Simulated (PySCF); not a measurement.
C$_{2}$H$_{8}$BeGe, singlet, at a GFN2-xTB geometry (such geometries of metal compounds can be far from the true shape).

Here is a job for PySCF.
```python
from pyscf import gto, scf, mcscf, mrpt
import numpy

mol = gto.M(
    atom='''
Be    0.455341   -0.645835   -0.106269
C     1.381933   -1.846558   -0.933987
C     1.411338   -1.579404   -2.455216
H     1.018098   -2.873737   -0.813051
H     2.429333   -1.920296   -0.618428
H     1.858802   -0.612837   -2.678181
H     0.408500   -1.588065   -2.877637
H     1.995627   -2.343062   -2.970085
Ge   -0.716555    0.883074    0.848504
H    -0.928957    0.807174    2.336416
H    -0.279209    2.321971    0.779774
H    -2.153430    1.089585    0.449361
''',
    basis='6-31g',
    charge=0,
    spin=0,
    verbose=3,
)

mf = scf.RHF(mol)
mf.kernel()
mc = mcscf.CASSCF(mf, 5, 6)
mc.fix_spin_(ss=0.0)
mc.kernel()
occ = numpy.linalg.eigvalsh(mc.fcisolver.make_rdm1(mc.ci, mc.ncas, mc.nelecas))[::-1]
ss = mc.fcisolver.spin_square(mc.ci, mc.ncas, mc.nelecas)[0]
print('natural occupations', occ.round(4), ' <S^2>', round(ss, 4))
e2 = mrpt.NEVPT(mc).kernel()
print('E(NEVPT2) = %.10f' % (mc.e_tot + e2))
```

Task: Give the number of basis functions at the level CASSCF(6,5)+NEVPT2/6-31G (PySCF).

Result: 70

Task: Estimate the SCF-reference dipole moment that CASSCF(6,5)+NEVPT2/6-31G returns for this input.

Result: 1.93 D

Task: What is the computed total energy (CASSCF(6,5)+NEVPT2/6-31G)?

Result: -59060.7142 eV

Task: Estimate the SCF-reference Mulliken (on the basis functions themselves) charges in atom order that CASSCF(6,5)+NEVPT2/6-31G returns for this input.

Result: Be1 0.50, C2 -0.65, C3 -0.46, H4 0.15, H5 0.15, H6 0.14, H7 0.14, H8 0.16, Ge9 0.26, H10 -0.13, H11 -0.13, H12 -0.13

Task: Roughly what does it cost on one core?

Result: around 26 core-seconds (rough).
